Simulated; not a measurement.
Initial-state core-level shifts of neutral berkelium when its valence configuration changes from [Rn] 5f9 7s2. Calculated with a radial shooting solver on a logarithmic mesh with Libxc functionals: Dirac Kohn-Sham, BLYP, spin-unpolarised, spherical densities, finite nucleus; open shells fill j = l - 1/2 first; Fermi nuclear charge, rms radius 5.82 fm (estimated from 0.836 A^(1/3) + 0.57 fm). Shifts are changes of the shell-averaged eigenvalues in eV (positive: less bound); the change of the density at the nucleus, which sets a Mossbauer isomer shift, is in e/bohr^3, on a base of 9.456e+06.

[
 {"valence": "5f8 7s2 7p1", "3s": "-7.195", "4f": "-7.203", "5d": "-6.908", "6p": "-4.824", "density at nucleus": "+273.2"},
 {"valence": "5f7 6d2 7s2", "3s": "-10.236", "4f": "-10.232", "5d": "-9.392", "6p": "-4.968", "density at nucleus": "+379.2"},
 {"valence": "5f8 6d1 7s2", "3s": "-4.923", "4f": "-4.932", "5d": "-4.597", "6p": "-2.583", "density at nucleus": "+181.4"},
 {"valence": "5f11", "3s": "+3.358", "4f": "+3.401", "5d": "+3.248", "6p": "+1.447", "density at nucleus": "-505.0"},
 {"valence": "5f9 7p2", "3s": "-2.248", "4f": "-2.252", "5d": "-2.276", "6p": "-2.312", "density at nucleus": "-364.1"},
 {"valence": "5f7 6d1 7s2 7p1", "3s": "-12.686", "4f": "-12.678", "5d": "-11.860", "6p": "-7.301", "density at nucleus": "+481.2"},
 {"valence": "5f9 7s1 7p1", "3s": "-1.191", "4f": "-1.193", "5d": "-1.205", "6p": "-1.229", "density at nucleus": "-167.8"},
 {"valence": "5f8 6d1 7s1 7p1", "3s": "-6.033", "4f": "-6.045", "5d": "-5.712", "6p": "-3.690", "density at nucleus": "-12.2"}
]

Time and hardware: 9 timed runs behind this took 0.2 to 1.3 s of wall time each (median 0.2 s), on one thread (processor not recorded).
